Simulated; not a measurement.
Lr47+, configuration [Kr] 4d10 4f10 (the NIST ground configuration). Method: scalar-relativistic Kohn-Sham, LDA (Slater exchange, VWN5 correlation), spin-polarised, spherical densities, finite nucleus; open shells are filled with parallel spins first (spin-orbit coupling, left out, can overturn this in heavy ions); Fermi nuclear charge, rms radius 5.95 fm (estimated from 0.836 A^(1/3) + 0.57 fm); computed with a radial shooting solver on a logarithmic mesh with Libxc functionals.

Unscreened Slater integrals over Kohn-Sham orbitals (eV). They are taken over the spin-up orbitals.

| integral | value |
|---|---|
| F0(4f,4f) | 92.155 |
| F2(4f,4f) | 49.130 |
| F4(4f,4f) | 32.143 |
| F6(4f,4f) | 23.544 |
| F0(4f,4d) | 87.766 |
| F2(4f,4d) | 43.686 |
| F4(4f,4d) | 28.350 |
| G1(4f,4d) | 44.835 |
| G3(4f,4d) | 30.917 |
| G5(4f,4d) | 22.709 |
| F0(4f,4p) | 88.418 |
| F2(4f,4p) | 44.648 |
| G2(4f,4p) | 35.660 |
| G4(4f,4p) | 26.109 |
| F0(4d,4d) | 85.411 |
| F2(4d,4d) | 43.488 |
| F4(4d,4d) | 29.548 |
| F0(4d,4p) | 85.899 |
| F2(4d,4p) | 43.959 |
| G1(4d,4p) | 55.032 |
| G3(4d,4p) | 35.092 |
| F0(4p,4p) | 86.622 |
| F2(4p,4p) | 45.009 |

Derived for the open shells (J is the average intra-shell exchange parameter used in DFT+U). 4f: F4/F2 = 0.654, F6/F2 = 0.479, J = (286 F2 + 195 F4 + 250 F6)/6435 = 4.072 eV.

The run behind this needed 0.27 s of wall time on one thread (processor not recorded).
